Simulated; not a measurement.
`N[Si@@H]1S[Si@]1(F)Cl`. The species carries charge 0 and has multiplicity 1.

Cartesian coordinates in Å:
```
N -0.6401 1.3024 1.1576
Si 0.5235 0.2686 0.4895
S 1.0517 0.4156 -1.6430
Si 0.1036 -1.3452 -0.9836
F 0.9272 -2.6927 -1.1579
Cl -1.7426 -1.7341 -1.7582
H -1.5515 1.4294 0.7502
H -0.3798 2.0564 1.7715
H 1.7078 0.2994 1.3739
```

Problem. List the harmonic frequencies (cm⁻¹, unscaled) at PBE0-D4/def2-TZVP. (Estimate.)

Solution. The calculation gave: 79, 121, 166, 226, 232, 243, 254, 352, 362, 437, 535, 633, 655, 739, 897, 903, 949, 1574, 2257, 3611, 3712.

Problem. Is this a minimum?

Solution. Yes, all 21 modes are real.

Problem. Give the ideal-gas thermochemistry at 298.15 K and 1 bar (rigid rotor, harmonic oscillator; point group C1, symmetry number 1).

Solution. Zero-point energy 113.3 kJ/mol; H(298) − E = 138.4 kJ/mol; entropy 386.4 J/(mol·K), of which translation 172.1, rotation 122.8, vibration 91.4; G(298) − E = 23.2 kJ/mol. Modes under 100 cm⁻¹ are hindered rotations or soft bends, so the harmonic entropy is rough.

Problem. Rotational constants (cm⁻¹)?

Solution. 0.0694, 0.0373, 0.03184.

Wall times of runs on this molecule (9 atoms): PBE0-D4/def2-TZVP relaxation, 29 s; PBE0-D4/def2-TZVP vibrational analysis, 98 s. They ran on 4 threads of Intel Xeon 6975P-C. The hosts were shared with other jobs. The program was a development build.
